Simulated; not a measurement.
Gas-phase electronic energies from the program, PBE0-D4/def2-TZVP geometries. CBS: MP2 limit from def2 TZ/QZ plus the TZ coupled-cluster correction, frozen cores. This one scheme is used for every species. Functionals use def2-TZVPP. B3LYP here is the variant with VWN-RPA as its local correlation; programs differ in this. Each species was taken in one conformer, which may not be the lowest.

`CBCC(O)=S` + PH₃ → `CBP` + `CC(O)=S`  (ligand exchange at a B–C bond)

```tsv
level	ΔE (kcal/mol)	difference from CCSD(T)/CBS
PBE-D4	-10.9	-0.9
PBE0-D4	-10.7	-0.7
B3LYP-D4	-10.2	-0.2
ωB97M-V	-9.0	1.0
PBE	-11.4	-1.4
r2SCAN	-11.1	-1.1
PBE0	-11.1	-1.1
B3LYP	-10.8	-0.8
HF/def2-TZVPP	-10.5	-0.5
MP2/def2-TZVPP	-9.8	0.2
SCS-MP2/def2-TZVPP	-9.5	0.5
CCSD/def2-TZVPP	-9.5	0.5
MP2/def2-QZVPP	-10.0	0.0
SCS-MP2/def2-QZVPP	-9.8	0.2
HF/CBS(def2)	-10.4	-0.4
CCSD/CBS(def2)	-9.9	0.1
CCSD(T)/CBS	-10.0	0
```

Largest T1 diagnostic among the species: 0.017.

In def2-TZVPP, CCSD(T) changes the Hartree–Fock value by +0.9 kcal/mol (the triples alone add −0.1 kcal/mol) and MP2 changes it by +0.7 kcal/mol.

CCSD(T)/CBS has its own doubt, a few kJ/mol and more with outer-core shells, so smaller differences from it don't rank the levels.

Wall-clock times of runs on species here (4 to 13 atoms): PBE0-D4/def2-TZVPP single point (4 runs), 0.65 to 4.3 s each on 2 to 4 threads; PBE0-D4/def2-TZVP vibrational analysis (3 runs), 8.5 to 98 s each on 2 threads. They ran on Arm Neoverse V1 or Intel Xeon Platinum 8375C (where recorded). Some hosts were shared, so the times are rough. The program was a development build.
